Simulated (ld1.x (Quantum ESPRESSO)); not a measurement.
## Tb: TM pseudisation with revPBE, scalar-relativistic reference atom.

```
Element                 : Tb
Generator               : ld1.x (Quantum ESPRESSO) 7.5
Type                    : norm-conserving Troullier–Martins (Kleinman–Bylander form)
Functional              : revPBE
Relativity              : scalar-relativistic
Frozen core             : [Kr] 4d10 5s2
Valence charge          : 17
Reference configuration : 4f9 5p6 5d0 6s1 6p1
Partial waves           : 5p (bound): rc 1.75 bohr; 5d (bound, empty): rc 2.45 bohr; 4f (bound): rc 0.90 bohr; 6s (bound): rc 3.00 bohr
Local potential         : the s channel
Core correction         : a·sin(br)/r model core, default radius (core density twice the valence density)
```

Occupied shells without a wave of their own: 6p. They enter only through the test configuration that unscreens the potential, and ld1.x also counts them in the model core charge.

(1) Is a potential produced?

Results:

(1) No. ld1.x (Quantum ESPRESSO) 7.5 stopped with "run_pseudo: Errors in PS-KS equation": the pseudo-atom solver did not find the valence states with the expected number of nodes, which is the usual sign of a ghost state. Before that it printed "Warning: n=4, l=3 expected 0 nodes, found 1".

The calculation behind this lasted 0.69 s of wall time on one thread (processor not recorded).
